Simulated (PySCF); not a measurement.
Ligands exchanged one at a time, Ge OCH3-SH. Isolated molecules, 0 K electronic values unless said otherwise. One relaxed conformer stands for each flexible species; it need not be the lowest. Strings in code marks are SMILES.

Computed with PBE0-D4/def2-TZVP // PBE0-D4/def2-SVP (PySCF 2.14.0). Excitations are Tamm–Dancoff values on a coarser integration grid. The basis has no diffuse functions, so Rydberg states are missing or too high.

| species | HOMO–LUMO gap (eV) | S1 oscillator strength | T1 excitation (TDA) (eV) |
|---|---|---|---|
| 0 of 4 OCH3 replaced by SH (`C[O][Ge]([O]C)([O]C)[O]C`) | 8.32 | 0.015 | 6.44 |
| 1 of 4 OCH3 replaced by SH | (withheld) | (withheld) | 5.55 |
| 2 of 4 OCH3 replaced by SH (`C[O][Ge]([SH])([SH])[O]C`) | 7.23 | 0.019 | 5.25 |
| 4 of 4 OCH3 replaced by SH (`[SH][Ge]([SH])([SH])[SH]`) | 6.25 | 0.016 | (withheld) |

Task: What belongs in the gaps?

Result: 
- 1 of 4 OCH3 replaced by SH, HOMO–LUMO gap (eV): 7.70
- 1 of 4 OCH3 replaced by SH, S1 oscillator strength: 0.012
- 4 of 4 OCH3 replaced by SH (`[SH][Ge]([SH])([SH])[SH]`), T1 excitation (TDA) (eV): 4.52
